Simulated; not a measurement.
Reaction (ligand exchange at the In–N bond): `C[O][In]([CH3])[NH2]` + H–F → `C[O][In]([CH3])[F]` + NH₃

Program: an electronic-structure code. Geometries: PBE0-D4/def2-TZVP. ΔE: electronic, gas phase. CCSD(T)/CBS adds triple-zeta CCSD(T) − MP2 to the extrapolated MP2 energy (def2 sets, frozen cores). This one scheme is used for every species. Functionals use def2-TZVPP. B3LYP here is the variant with VWN-RPA as its local correlation; programs differ in this. HSE06 is defined as in plane-wave codes. def2 core potentials past Kr. For In outer-core shells are correlated without core-valence functions, which leaves a few kJ/mol of doubt a bond. Each species was taken in one conformer, which may not be the lowest.

```tsv
level	ΔE (kJ/mol)	difference from CCSD(T)/CBS
LDA (SPW92)	-58.7	0.3
PBE-D4	-68.5	-9.5
revPBE-D4	-68.0	-9.0
BLYP-D4	-74.7	-15.7
r2SCAN-D4	-72.8	-13.8
PBE0-D4	-63.9	-4.9
B3LYP-D4	-70.7	-11.7
r2SCANh-D4	-70.3	-11.3
r2SCAN0-D4	-67.0	-8.0
HSE06-D4	-63.6	-4.6
BHLYP-D4	-69.3	-10.3
CAM-B3LYP-D4	-71.3	-12.3
ωB97X-V	-70.4	-11.4
ωB97M-V	-67.1	-8.1
B2PLYP	-70.1	-11.1
PBE-QIDH	-60.8	-1.8
PBE	-72.3	-13.3
BLYP	-81.9	-22.9
PBE0	-67.2	-8.2
B3LYP	-76.5	-17.5
r2SCANh	-71.5	-12.5
r2SCAN0	-68.4	-9.4
HSE06	-66.8	-7.8
BHLYP	-74.3	-15.3
CAM-B3LYP	-74.8	-15.8
RPA@PBE/def2-TZVPP	-58.8	0.2
HF/def2-SVP	-84.2	-25.2
MP2/def2-SVP	-73.2	-14.2
CCSD/def2-SVP	-74.3	-15.3
CCSD(T)/def2-SVP	-72.7	-13.7
MP2/def2-TZVPP	-53.6	5.4
SCS-MP2/def2-TZVPP	-59.8	-0.8
CCSD/def2-TZVPP	-59.2	-0.2
CCSD(T)/def2-TZVPP	-57.8	1.2
HF/def2-QZVPP	-78.9	-19.9
MP2/def2-QZVPP	-54.9	4.1
SCS-MP2/def2-QZVPP	-61.0	-2.0
HF/CBS(def2)	-79.1	-20.1
MP2/CBS(def2)	-54.8	4.2
CCSD/CBS(def2)	-60.4	-1.4
CCSD(T)/CBS	-59.0	0
```

Largest T1 diagnostic among the species: 0.016.

At CCSD(T), def2-SVP lies −13.7 kJ/mol from the extrapolated value and def2-TZVPP +1.2 kJ/mol. In def2-TZVPP, CCSD(T) changes the Hartree–Fock value by +19.6 kJ/mol (the triples alone add +1.4 kJ/mol) and MP2 changes it by +23.7 kJ/mol.

CCSD(T)/CBS has its own doubt, a few kJ/mol and more with outer-core shells, so smaller differences from it don't rank the levels.

Wall-clock times of runs on species here (2 to 13 atoms): revPBE-D4/def2-TZVPP single point (4 runs), 0.15 to 12 s each on 2 to 4 threads, plus one NVIDIA H100 GPU for one of the runs; B3LYP-D4/def2-TZVPP single point (4 runs), 0.25 to 29 s each on 2 to 4 threads, plus one NVIDIA H100 GPU for one of the runs; CCSD(T)/def2-QZVPP single point (2 runs), 0.75 to 10 s each on 2 threads; PBE0-D4/def2-TZVP vibrational analysis (4 runs), 1.2 s to 2.9 min each on 2 to 4 threads, plus one NVIDIA H100 GPU for one of the runs. They ran on AMD EPYC 7R13 or Arm Neoverse V2 (where recorded). Some hosts and some GPUs were shared with other jobs. The program was a development build.
